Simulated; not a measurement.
Reactions of CBCl2F3O, SMILES `FC(F)(F)OB(Cl)Cl`.

Isolated molecules relaxed with PBE0-D4/def2-TZVP; ΔE leaves out vibrations. CCSD(T)/CBS adds triple-zeta CCSD(T) − MP2 to the extrapolated MP2 energy (def2 sets, frozen cores). This one scheme is used for every species, atoms too. For atomizations the MP2-based limit and the directly extrapolated one differ by several kJ/mol either way, and by 10 to 25 for some Ge, Se and Sn compounds, so smaller differences from it don't rank the levels. DFT in def2-TZVPP. No spin–orbit coupling; open shells (•) take unrestricted orbitals. Spin–orbit coupling would lower the free atoms: a little for B, C, Cl, F, O. def2 core potentials past Kr. Bonds to I, In, Ti are less sure, by a few kJ/mol each and by 10 to 20 or more in all where they break to atoms, as the def2 sets lack core-valence functions. Scalar relativity is left out up to krypton. Each species was taken in one conformer, which may not be the lowest.

```
                                                                                         reaction  B2PLYP (kJ/mol)  r2SCAN-D4 (kJ/mol)  PBE0-D4 (kJ/mol)  CCSD(T)/CBS(def2) (kJ/mol)
                                                 `FC(F)(F)OB(Cl)Cl` → B• + C• + 2 Cl• + 3 F• + O•             3273                3378              3361                        3311
                                               `FC(F)(F)OB(Cl)Cl` + H–F → `FB(Cl)OC(F)(F)F` + HCl              -66                 -63               -56                         -57
                                              `FC(F)(F)OB(Cl)Cl` + H₂S → `SB(Cl)Cl` + `OC(F)(F)F`               28                  26                21                          28
                       `FC(F)(F)OB(Cl)Cl` + `N[SiH2][InH2]` → `FC(F)(F)OBCl` + `N[SiH](Cl)[InH2]`              -50                 -46               -46                         -51
                                                   `FC(F)(F)OB(Cl)Cl` + H₂ → `FC(F)(F)OBCl` + HCl               43                  56                50                          46
                                           `FC(F)(F)OB(Cl)Cl` + CH₃SH → `CSB(Cl)Cl` + `OC(F)(F)F`               19                  14                10                          16
`FC(F)(F)OB(Cl)Cl` + `C[O][Ti]([Cl])([Cl])[Cl]` → `FC(F)(F)C[O][Ti]([Cl])([Cl])[Cl]` + `OB(Cl)Cl`              -27                 -26               -28                         -33
                              `FC(F)(F)OB(Cl)Cl` + `CCB(Cl)Cl` → `ClB(Cl)B(Cl)Cl` + `CCOC(F)(F)F`              183                 187               182                         185
                                          `FC(F)(F)OB(Cl)Cl` + `FCI` → `ClB(Cl)I` + `FCOC(F)(F)F`               54                  52                48                          51
                            `FC(F)(F)OB(Cl)Cl` + `OCC(F)(F)F` → `FC(F)(F)COB(Cl)Cl` + `OC(F)(F)F`              -26                 -25               -27                         -26
```

Largest T1 diagnostic: 0.024, for `C[O][Ti]([Cl])([Cl])[Cl]`.

Wall-clock times of runs on species here (2 to 12 atoms): PBE0-D4/def2-TZVPP single point (24 runs), 0.05 to 12 s each on 2 to 8 threads, plus one NVIDIA H100 GPU for 3 of the runs; r2SCAN-D4/def2-TZVPP single point (24 runs), 0.2 to 11 s each on 2 to 8 threads, plus one NVIDIA H100 GPU for 3 of the runs; PBE0-D4/def2-TZVP relaxation (24 runs), 0.15 s to 2 min each on 2 to 8 threads, plus one NVIDIA H100 GPU for 5 of the runs; CCSD(T)/def2-TZVPP single point (24 runs), 0.1 s to 11 min each on 2 to 8 threads, plus one NVIDIA H100 GPU for 6 of the runs; PBE0-D4/def2-TZVP vibrational analysis (23 runs), 0.15 s to 4.4 min each on 2 to 8 threads, plus one NVIDIA H100 GPU for 4 of the runs. They ran on various AMD EPYC, Arm Neoverse and Intel Xeon processors (where recorded). Some hosts and some GPUs were shared with other jobs. The program was a development build.
